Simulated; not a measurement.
Species: No71+. Configuration: [Ar] 3d10 4s2 4p1. Calculated with a radial shooting solver on a logarithmic mesh with Libxc functionals: non-relativistic Kohn-Sham, PBE, spin-polarised, spherical densities, point nucleus; open shells are filled with parallel spins first (spin-orbit coupling, left out, can overturn this in heavy ions); relativity is left out, which matters for an element this heavy.

Unscreened Slater integrals over Kohn-Sham orbitals (eV). They are taken over the spin-up orbitals.

| integral | value |
|---|---|
| F0(4p,4p) | 88.525 |
| F2(4p,4p) | 45.887 |
| F0(4p,4s) | 87.506 |
| G1(4p,4s) | 58.120 |
| F0(4p,3d) | 112.13 |
| F2(4p,3d) | 32.886 |
| G1(4p,3d) | 10.560 |
| G3(4p,3d) | 10.758 |
| F0(4p,3p) | 109.11 |
| F2(4p,3p) | 36.073 |
| G0(4p,3p) | 9.6260 |
| G2(4p,3p) | 11.674 |
| F0(4s,4s) | 86.609 |
| F0(4s,3d) | 109.55 |
| G2(4s,3d) | 9.8490 |
| F0(4s,3p) | 106.75 |
| G1(4s,3p) | 11.215 |
| F0(3d,3d) | 203.48 |
| F2(3d,3d) | 105.55 |
| F4(3d,3d) | 68.364 |
| F0(3d,3p) | 184.89 |
| F2(3d,3p) | 88.096 |
| G1(3d,3p) | 90.223 |
| G3(3d,3p) | 61.336 |
| F0(3p,3p) | 174.06 |
| F2(3p,3p) | 87.760 |

Derived for the open shells (J is the average intra-shell exchange parameter used in DFT+U). 4p: J = F2/5 = 9.177 eV.

The calculation behind this took 0.12 s on one thread (processor not recorded).
